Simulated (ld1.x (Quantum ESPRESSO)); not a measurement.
**Nd: excitation energies, all-electron against TM**

ld1.x (Quantum ESPRESSO) 7.5 input, shortened:

```
&input
   title='Nd', zed=60., rel=1, dft='PBESOL', iswitch=3,
   config='[Xe] 4f4 5d0 6s1 6p0'
 /
 &inputp
   pseudotype=2, tm=.true., lloc=-2, rcloc=2.65,
   nlcc=.true., new_core_ps=.true.
 /
4
5S  1  0   2.00   0.00  1.65  1.65  0.0
5P  2  1   6.00   0.00  2.85  2.85  0.0
5D  3  2   0.00   0.00  2.55  2.55  0.0
4F  4  3   4.00   0.00  1.65  1.65  0.0
 &test
   configts(1)='4f4 5s2 5p6 5d0 6s1 6p0'
 /
```

Occupied shells without a wave of their own: 6s. They enter only through the test configuration that unscreens the potential, and ld1.x also counts them in the model core charge.

Energies are relative to the spin-unpolarised reference configuration 4f4 5s2 5p6 5d0 6s1 6p0; without spin polarisation the order of configurations can differ from experiment.

ld1.x takes every shell without a wave as core, so the model core holds the 6s electrons as well and exchange and correlation see them twice. This cancels in the reference configuration, but the file is broken for other ones, and its errors say nothing about a proper core correction.

```csv
valence configuration,charge,ΔE all-electron (eV),error AE − PS (meV)
4f4 5s2 5p6 5d0 6s2 6p0,0,-5.817,-13
4f4 5s2 5p6 5d0 6s0 6p0,+2,10.690,-411
4f3 5s2 5p6 5d0 6s0 6p0,+3,33.179,-734
4f4 5s2 5p6 5d0.5 6s1.5 6p0,0,-4.988,-37
4f4 5s2 5p6 5d0 6s0 6p1,+1,2.972,-222
4f3 5s2 5p6 5d1 6s2 6p0,0,-3.959,+107
4f3 5s2 5p6 5d1 6s1 6p0,+1,2.336,+46
```

Timing: the run behind this needed 1.8 s of wall time on one thread (processor not recorded).
